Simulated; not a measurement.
Relaxation of CH6Cl2Si2 (intended: SMILES [SiH3][C@H](Cl)[SiH2]Cl; force-field geometry of the drawing). Method: PBE0/def2-TZVP, restricted as run.

Input:
```yaml
crystal:
  periodic: [false, false, false]
  atoms:
    - { symbol: Si, position_ang: [-1.5707, 0.3169, -0.0912] }
    - { symbol: C, position_ang: [0.001, -0.6425, -0.3999] }
    - { symbol: Cl, position_ang: [-0.1159, -2.235, 0.3831] }
    - { symbol: Si, position_ang: [1.4549, 0.2971, 0.3025] }
    - { symbol: Cl, position_ang: [3.2303, -0.7295, -0.1211] }
    - { symbol: H, position_ang: [-1.4787, 1.6322, -0.7422] }
    - { symbol: H, position_ang: [-1.7618, 0.4974, 1.3558] }
    - { symbol: H, position_ang: [-2.7123, -0.4242, -0.6473] }
    - { symbol: H, position_ang: [0.1415, -0.7766, -1.492] }
    - { symbol: H, position_ang: [1.5129, 1.6344, -0.3065] }
    - { symbol: H, position_ang: [1.2988, 0.43, 1.7587] }
basis:
  gaussian: { orbitals: def2-TZVP }
hamiltonian:
  xc: pbe0
magnetization:
  spin_polarized: false
relax:
  f_tol: 0.004
  max_steps: 150
  escape_saddle: false
```

Output:

```
[...]
integrals: 0.18 GiB planned
1516 factors; their error is unknown
mean field: 1.51 GiB planned
mean field evaluation 1: about -41918.3912 eV, gradient 3.9e1 eV
mean field evaluation 2: about -41914.9432 eV, gradient 5.2e1 eV
mean field evaluation 4: about -41921.9182 eV, gradient 1.8e0 eV
mean field evaluation 8: about -41921.9243 eV, gradient 2.2e-2 eV
mean field evaluation 16: about -41922.0628 eV, gradient 7.1e-5 eV
mean field -41922.06281081 eV, -1540.6073925024 hartree, gradient 7.1e-5 eV, S^2 0.000000; 0 other end points of the search recorded, 0 dependent functions left out
the calculation of the forces begins
reference -41922.06284761 eV, -1540.6073938550 hartree; 37, 37 occupied and 178, 178 virtual orbitals, 1516 factors
relax step   1: F+E_penalty+E_count = -41922.06281081 eV  Δ(F+E_penalty+E_count) = +0.000e0 eV  max|allowed force component| = 7.068e-1 eV/Å  Δτ_max = 0.0000 Å  (27 SCF iters, accepted)
these checks for a lower state are left out or cut short: starts, cluster_reference, orbital_swaps, neighbouring_geometries, increment
integrals: 0.18 GiB planned
1516 factors; their error is unknown
mean field: 1.51 GiB planned
mean field -41922.11098015 eV, -1540.6091626930 hartree, gradient 9.6e-6 eV, S^2 0.000000; 0 other end points of the search recorded, 0 dependent functions left out
the calculation of the forces begins
reference -41922.11101720 eV, -1540.6091640548 hartree; 37, 37 occupied and 178, 178 virtual orbitals, 1516 factors
relax step   2: F+E_penalty+E_count = -41922.11098015 eV  Δ(F+E_penalty+E_count) = -4.817e-2 eV  max|allowed force component| = 2.746e-1 eV/Å  Δτ_max = 0.0764 Å  (31 SCF iters, accepted)
these checks for a lower state are left out or cut short: starts, cluster_reference, orbital_swaps, neighbouring_geometries, increment
integrals: 0.18 GiB planned
1516 factors; their error is unknown
mean field: 1.51 GiB planned
mean field -41922.11690980 eV, -1540.6093806038 hartree, gradient 9.3e-6 eV, S^2 0.000000; 0 other end points of the search recorded, 0 dependent functions left out
the calculation of the forces begins
reference -41922.11694686 eV, -1540.6093819655 hartree; 37, 37 occupied and 178, 178 virtual orbitals, 1516 factors
relax step   3: F+E_penalty+E_count = -41922.11690980 eV  Δ(F+E_penalty+E_count) = -5.930e-3 eV  max|allowed force component| = 9.703e-2 eV/Å  Δτ_max = 0.0240 Å  (31 SCF iters, accepted)
these checks for a lower state are left out or cut short: starts, cluster_reference, orbital_swaps, neighbouring_geometries, increment
integrals: 0.18 GiB planned
1516 factors; their error is unknown
mean field: 1.51 GiB planned
mean field evaluation 32: about -41921.9585 eV, gradient 2.6e0 eV
mean field -41922.11866323 eV, -1540.6094450410 hartree, gradient 9.5e-6 eV, S^2 0.000000; 0 other end points of the search recorded, 0 dependent functions left out
the calculation of the forces begins
reference -41922.11870021 eV, -1540.6094464002 hartree; 37, 37 occupied and 178, 178 virtual orbitals, 1516 factors
relax step   4: F+E_penalty+E_count = -41922.11866323 eV  Δ(F+E_penalty+E_count) = -1.753e-3 eV  max|allowed force component| = 2.776e-2 eV/Å  Δτ_max = 0.0676 Å  (30 SCF iters, accepted)
these checks for a lower state are left out or cut short: starts, cluster_reference, orbital_swaps, neighbouring_geometries, increment
integrals: 0.18 GiB planned
1516 factors; their error is unknown
mean field: 1.51 GiB planned
mean field -41922.11912107 eV, -1540.6094618664 hartree, gradient 9.4e-6 eV, S^2 0.000000; 0 other end points of the search recorded, 0 dependent functions left out
the calculation of the forces begins
reference -41922.11915803 eV, -1540.6094632246 hartree; 37, 37 occupied and 178, 178 virtual orbitals, 1516 factors
relax step   5: F+E_penalty+E_count = -41922.11912107 eV  Δ(F+E_penalty+E_count) = -4.578e-4 eV  max|allowed force component| = 1.545e-2 eV/Å  Δτ_max = 0.0157 Å  (31 SCF iters, accepted)
these checks for a lower state are left out or cut short: starts, cluster_reference, orbital_swaps, neighbouring_geometries, increment
integrals: 0.18 GiB planned
1516 factors; their error is unknown
mean field: 1.51 GiB planned
mean field -41922.11920402 eV, -1540.6094649147 hartree, gradient 9.8e-6 eV, S^2 0.000000; 0 other end points of the search recorded, 0 dependent functions left out
the calculation of the forces begins
reference -41922.11924099 eV, -1540.6094662733 hartree; 37, 37 occupied and 178, 178 virtual orbitals, 1516 factors
relax step   6: F+E_penalty+E_count = -41922.11920402 eV  Δ(F+E_penalty+E_count) = -8.295e-5 eV  max|allowed force component| = 9.979e-3 eV/Å  Δτ_max = 0.0046 Å  (24 SCF iters, accepted)
these checks for a lower state are left out or cut short: starts, cluster_reference, orbital_swaps, neighbouring_geometries, increment
integrals: 0.18 GiB planned
1516 factors; their error is unknown
mean field: 1.51 GiB planned
mean field -41922.11921418 eV, -1540.6094652881 hartree, gradient 1.4e-5 eV, S^2 0.000000; 0 other end points of the search recorded, 0 dependent functions left out
the calculation of the forces begins
reference -41922.11925115 eV, -1540.6094666467 hartree; 37, 37 occupied and 178, 178 virtual orbitals, 1516 factors
relax step   7: F+E_penalty+E_count = -41922.11921418 eV  Δ(F+E_penalty+E_count) = -1.016e-5 eV  max|allowed force component| = 2.141e-3 eV/Å  Δτ_max = 0.0017 Å  (22 SCF iters, accepted)
integrals: 0.18 GiB planned
1516 factors; their error is unknown
mean field: 1.51 GiB planned
mean field evaluation 64: about -41921.9804 eV, gradient 4.9e-1 eV
mean field -41922.11921418 eV, -1540.6094652881 hartree, gradient 1.4e-5 eV, S^2 0.000000; 1 other end points of the search recorded, 0 dependent functions left out
the calculation of the forces begins
reference -41922.11925115 eV, -1540.6094666467 hartree; 37, 37 occupied and 178, 178 virtual orbitals, 1516 factors
Total energy: -41922.11925115 eV, -1540.6094666467 hartree
Atom 0 at    -1.627401     0.319367    -0.107563 Å, force    -0.000534     0.000092    -0.000093 eV/Å
Atom 1 at     0.006900    -0.592057    -0.375564 Å, force    -0.001924    -0.000234     0.002141 eV/Å
Atom 2 at    -0.134678    -2.213446     0.383362 Å, force    -0.000013    -0.000578     0.000127 eV/Å
Atom 3 at     1.508934     0.285890     0.321409 Å, force     0.001873     0.001778     0.000779 eV/Å
Atom 4 at     3.225914    -0.722752    -0.168122 Å, force    -0.000222    -0.000094    -0.000307 eV/Å
Atom 5 at    -1.565541     1.629503    -0.809827 Å, force     0.000063     0.000035    -0.000115 eV/Å
Atom 6 at    -1.829393     0.543423     1.345060 Å, force     0.000251     0.000035     0.000010 eV/Å
Atom 7 at    -2.735961    -0.496684    -0.658385 Å, force    -0.000128    -0.000085    -0.000234 eV/Å
Atom 8 at     0.152221    -0.752817    -1.447875 Å, force     0.001080     0.000156    -0.001557 eV/Å
Atom 9 at     1.590757     1.640552    -0.277857 Å, force    -0.000182    -0.000541    -0.000213 eV/Å
Atom 10 at     1.408250     0.359221     1.795261 Å, force    -0.000262    -0.000564    -0.000539 eV/Å
Dipole moment:    -0.220988     0.302987    -0.130374 e Å
```

Vibrations at the relaxed geometry, end of the output:

```
Atom 3 at     1.508934     0.285890     0.321409 Å, force     0.001862     0.001781     0.000794 eV/Å
Atom 4 at     3.225914    -0.722752    -0.168122 Å, force    -0.000208    -0.000109    -0.000319 eV/Å
Atom 5 at    -1.565541     1.629503    -0.809827 Å, force     0.000062     0.000033    -0.000116 eV/Å
Atom 6 at    -1.829393     0.543423     1.345060 Å, force     0.000257     0.000025     0.000007 eV/Å
Atom 7 at    -2.735961    -0.496684    -0.658385 Å, force    -0.000126    -0.000088    -0.000237 eV/Å
Atom 8 at     0.152221    -0.752817    -1.447875 Å, force     0.001080     0.000159    -0.001559 eV/Å
Atom 9 at     1.590756     1.640552    -0.277857 Å, force    -0.000182    -0.000536    -0.000217 eV/Å
Atom 10 at     1.408250     0.359221     1.795261 Å, force    -0.000271    -0.000568    -0.000536 eV/Å
Dipole moment:    -0.220987     0.302985    -0.130373 e Å
Vibrations: 50.87 97.13 126.20 158.27 214.52 229.56 489.68 551.12 557.58 606.62 675.73 745.87 791.74 827.20 857.66 915.39 937.87 943.47 943.65 1049.79 1161.27 2221.77 2239.01 2244.47 2252.09 2265.80 3087.47 cm⁻¹, zero-point energy 1.688777 eV
```

Outcome: the intended bonds are there; minimum. Another start of this set ends 0.044 eV lower at this level (same bonds; that end against this one: another conformation, Cl–C–Si–Cl torsions 178° against 64°; C1). Bonds are judged by distance (1.2 times the sum of covalent radii, 1.32 for bridging hydrogen, 1.5 where pieces are held stiffly; atoms across a flat four-ring of two O, N, S or halogen bridges, and doubly bridged s-block atoms, are not joined).
